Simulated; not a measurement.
Reactions of C$_{2}$H$_{6}$FGeN, SMILES `NC(F)=[CH][GeH3]`.

Calculated with an electronic-structure code (gas phase, PBE0-D4/def2-TZVP geometries, no zero-point term in ΔE). CCSD(T)/CBS is the MP2 limit (def2-TZVPP, def2-QZVPP) plus CCSD(T) − MP2 in def2-TZVPP, frozen cores. This one scheme is used for every species. Double bonds are as drawn, so ΔE can hold a change between cis and trans. For Ge outer-core shells are correlated without core-valence functions, which leaves a few kJ/mol of doubt a bond. Scalar relativity is left out up to krypton. One conformer a species, not always the lowest.

```tsv
reaction	CCSD(T)/CBS(def2) (kcal/mol)
`N/C(F)=[CH]/[GeH3]` + `BC#CC` → `CC#[C][GeH3]` + `B/C=C(/N)F`	-5.5
`N/C(F)=[CH]/[GeH3]` → `C=N[CH](F)[GeH3]`	?
`N/C(F)=[CH]/[GeH3]` → `C[N](C)[Ge][F]`	?
`N/C(F)=[CH]/[GeH3]` + `NC(O)O` → `N[CH](O)[GeH3]` + `N/C(F)=C\O`	23.8
`N/C(F)=[CH]/[GeH3]` + NH₃ → `N/C=C(\N)F` + GeH₄	15.5
`N/C(F)=[CH]/[GeH3]` + H₂ → `F/C=[CH]/[GeH3]` + NH₃	-11.8
```

Fill in the missing values. (Best estimate.)

Computed: `N/C(F)=[CH]/[GeH3]` → `C=N[CH](F)[GeH3]`: +16.4 kcal/mol; `N/C(F)=[CH]/[GeH3]` → `C[N](C)[Ge][F]`: -48.8 kcal/mol.

Largest T1 diagnostic: 0.015, for `C[N](C)[Ge][F]`.

Wall times of runs on species here (2 to 11 atoms): PBE0-D4/def2-TZVPP single point (14 runs), 0.05 to 6.5 s each; PBE0-D4/def2-TZVP vibrational analysis (9 runs), 0.15 s to 5.1 min each. They ran on 2 to 4 threads of various AMD EPYC, Arm Neoverse and Intel Xeon processors (where recorded). Some hosts were shared, so the times are rough. The program was a development build.
